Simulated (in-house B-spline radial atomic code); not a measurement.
A run on Ac- that did not converge. Method: scalar-relativistic (X2C) B97-1, spin-polarised, spherical fractional occupations, exact exchange averaged over the configuration, Fermi nucleus of rms radius 5.66974 fm; computed with an all-electron radial atomic-structure program (B-spline basis).

Command:
```bash
python run_scf.py task.json out
```
Settings (nuclear radius in fm, mass in u):
```
Z                89
configuration    [Rn] 6d2 7s2
hamiltonian      x2c
method           b97_1
spin_polarised   True
nucleus          fermi
rms_radius       5.66974
atomic_mass      227.02775
speed_of_light   137.035999084
exact_exchange   averaged over the configuration
```

First and last ten iterations of the last attempt (damped for 15 steps, keeping 80 % of the old Fock matrix, then DIIS):
```
 iter        energy (Eh)    residual
    1      -25709.955208    1.25e+00
    2      -25711.089900    1.12e-01
    3      -25711.375366    8.25e-02
    4      -25711.535533    6.09e-02
    5      -25711.622716    4.51e-02
    6      -25711.668255    3.35e-02
    7      -25711.691505    2.49e-02
    8      -25711.501011    2.47e-02
    9      -25711.675574    1.49e-02
   10      -25711.692950    1.10e-02
  111      -25711.498669    2.56e-02
  112      -25711.500398    2.55e-02
  113      -25711.502779    2.55e-02
  114      -25711.702259    5.10e-03
  115      -25711.703678    4.56e-03
  116      -25711.502121    2.51e-02
  117      -25711.502402    2.53e-02
  118      -25711.502831    2.53e-02
  119      -25711.502903    2.51e-02
  120      -25711.503186    2.50e-02
 not converged after 120 iterations
```

The smallest residual met was 3.4e-03; the threshold is about 9e-07. No energy from this run should be used. Run time, properties included: 4.3 s on 1 thread of Intel(R) Xeon(R) 6975P-C (shared host).
